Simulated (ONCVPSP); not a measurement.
**Li: ONCV pseudisation with PBE, scalar-relativistic reference atom.**

| Item | Value |
| --- | --- |
| Element | lithium |
| Generator | ONCVPSP 4.0.1 |
| Type | optimised norm-conserving Vanderbilt (ONCV) |
| Functional | PBE |
| Relativity | scalar-relativistic |
| Frozen core | [He] |
| Valence charge | 1 |
| Reference configuration | 2s1 |
| Partial waves | 2s: rc 2.65 bohr, ncon 4, nbas 8, qcut 2.3 1/bohr, 3 projectors, debl 3.3 Ha; p scattering state at 0.07 Ha: rc 2.30 bohr, ncon 4, nbas 7, qcut 3.3 1/bohr, 2 projectors, debl 3.8 Ha; d scattering state at 0.25 Ha: rc 2.00 bohr, ncon 4, nbas 9, qcut 5.5 1/bohr, 1 projector |
| Local potential | polynomial inside 1.95 bohr (lpopt 1, dvloc0 1 Ha) |
| Core correction | Teter function fitted to the true core (icmod 2), fcfact 0.4 |

Results:

- Cutoffs needed: 1.9 Ha and 4.6 Ha (the cutoffs (Ha) at which the residual kinetic energy of the hardest occupied pseudo-wave falls to 1 and 0.1 mHa per electron) The cutoffs count occupied waves only; projector 2 of the p channel, the hardest unoccupied one, needs 33 Ha at the loose tolerance.
- Ghost test: no bound ghost flagged; no localised positive-energy state flagged
- Configuration tests: 1 of 2 tests not solved or not reliable
- rms error of d²Exc/dni dnj: 3.48 mHa without and 2.34 mHa with the model core

Generation and tests took about 1.9 s on one core of a shared server CPU.
